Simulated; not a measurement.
Question: Fl, 114 electrons, occupied as [Rn] 5f14 6d10 7s2 7p2 (a chosen configuration; the ground configuration is not known). Calculated with a radial shooting solver on a logarithmic mesh with Libxc functionals: scalar-relativistic Kohn-Sham, PBE, spin-polarised, spherical densities, point nucleus; open shells are filled with parallel spins first (spin-orbit coupling, left out, can overturn this in heavy ions). Some entries of the table are withheld. Estimate them.

| orbital | occ. | eigenvalue (hartree) | <1/r> (bohr^-1) |
|---|---|---|---|
| 1s up | 1 | -7493.807 | 203.6 |
| 1s down | 1 | -7493.807 | 203.6 |
| 2s up | 1 | -1540.788 | 47.74 |
| 2s down | 1 | -1540.788 | 47.74 |
| 2p up | 3 | -1128.981 | 32.16 |
| 2p down | 3 | -1128.980 | 32.16 |
| 3s up | 1 | -414.4521 | 16.76 |
| 3s down | 1 | -414.4519 | 16.76 |
| 3p up | 3 | -305.1986 | 12.60 |
| 3p down | 3 | -305.1983 | 12.60 |
| 3d up | 5 | -243.9133 | 11.29 |
| 3d down | 5 | -243.9131 | 11.29 |
| 4s up | 1 | -119.5142 | 7.270 |
| 4s down | 1 | -119.5140 | 7.270 |
| 4p up | 3 | -84.32881 | 5.740 |
| 4p down | 3 | -84.32853 | 5.740 |
| 4d up | 5 | -61.03335 | 5.121 |
| 4d down | 5 | -61.03307 | 5.121 |
| 4f up | 7 | -39.73688 | 4.754 |
| 4f down | 7 | -39.73661 | 4.754 |
| 5s up | 1 | -31.63673 | 3.437 |
| 5s down | 1 | -31.63623 | 3.437 |
| 5p up | 3 | -19.91850 | 2.749 |
| 5p down | 3 | -19.91805 | 2.749 |
| 5d up | 5 | -11.37804 | 2.351 |
| 5d down | 5 | -11.37743 | 2.351 |
| 6s up | 1 | -6.05523 | 1.578 |
| 6s down | 1 | -6.05385 | 1.577 |
| 5f up | 7 | -3.60532 | 1.924 |
| 5f down | 7 | -3.60446 | 1.924 |
| 6p up | 3 | -2.83962 | 1.195 |
| 6p down | 3 | -2.83864 | 1.195 |
| 6d up | 5 | (1) | 0.8345 |
| 6d down | 5 | (2) | 0.8414 |
| 7s up | 1 | -0.58893 | 0.5934 |
| 7s down | 1 | -0.56299 | 0.6025 |
| 7p up | 2 | -0.13266 | 0.3516 |
| 7p down | 0 | -0.08938 | 0.3555 |

Answer: 
(1) 6d up eigenvalue (hartree): -0.62716
(2) 6d down eigenvalue (hartree): -0.61889

Time and hardware: the run behind this took 0.58 s of wall time on one thread (processor not recorded).
